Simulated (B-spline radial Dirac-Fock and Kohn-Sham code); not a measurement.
# X-ray lines that fill the L2 vacancy in Bk⁶⁺

System: Bk⁶⁺, 1s2 2s2 2p6 3s2 3p6 3d10 4s2 4p6 4d10 4f14 5s2 5p6 5d10 5f5 6s2 6p6.

These are calculated numbers from a radial B-spline solver; the model is independent-particle radiative and Coulomb Auger rates from relativistic LDA hole-state orbitals, with Dirac-Fock energies.

```tsv
line	multipole	energy (eV)	rate (s⁻¹)	share (%)
Lη	E1	17814.7	1.77e+14	2.11
L2-M3	E2	19383.6	1.00e+13	0.119
Lβ1	E1	20013.7	6.31e+15	75.2
Lγ5	E1	22614.1	4.95e+13	0.590
L2-N3	E2	23114.9	3.15e+12	0.0375
Lγ1	E1	23410.0	1.49e+15	17.7
L2-N6	E2	23856.9	1.07e+13	0.128
L2-O1	E1	23966.0	1.36e+13	0.162
Lγ6	E1	24239.9	3.25e+14	3.87
L2-P1	E1	24325.7	3.20e+12	0.0382
```

The listed lines hold 100.0 % of the radiative rate. The radiative width is 5.53 eV in the length form and 5.67 eV in the velocity form; the two differ because the transition energies are not eigenvalue differences of the potential that gave the orbitals.
